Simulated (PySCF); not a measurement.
SMILES [SiH2](CC(C)=O)C(O)=O (GFN2-xTB optimised geometry):

```
16

C      0.764    -2.155    -2.597
C      0.847    -0.654    -2.664
O      0.048     0.018    -3.268
C      1.953    -0.033    -1.854
Si     1.462     0.001     0.000
C     -0.457     0.001     0.000
O     -1.147    -0.987    -0.046
O     -0.963     1.233     0.000
H      0.214    -2.538    -3.452
H      0.207    -2.408    -1.694
H      1.747    -2.614    -2.542
H      2.882    -0.584    -1.981
H      2.104     0.990    -2.201
H      1.901    -1.233     0.655
H      1.933     1.223     0.647
H     -1.933     1.220    -0.086
```

Method: CAM-B3LYP/def2-TZVP run with PySCF.

**Question.** What are the frontier orbital energies and the dipole moment?

**Answer.** HOMO-2 -10.77 eV, HOMO-1 -9.39 eV, HOMO -8.72 eV, LUMO 0.25 eV, LUMO+1 0.63 eV; dipole moment 2.83 D.

On the same geometry PBE/def2-TZVP in PySCF gives HOMO-2 -7.99 eV, HOMO-1 -6.41 eV, HOMO -5.67 eV, LUMO -1.91 eV, LUMO+1 -1.66 eV; dipole moment 2.40 D.

Meta-Löwdin charges at CAM-B3LYP/def2-TZVP: C1 -0.39, C2 0.41, O3 -0.44, C4 -0.48, Si5 0.64, C6 0.33, O7 -0.46, O8 -0.46, H9 0.14, H10 0.15, H11 0.12, H12 0.13, H13 0.14, H14 -0.09, H15 -0.09, H16 0.35.
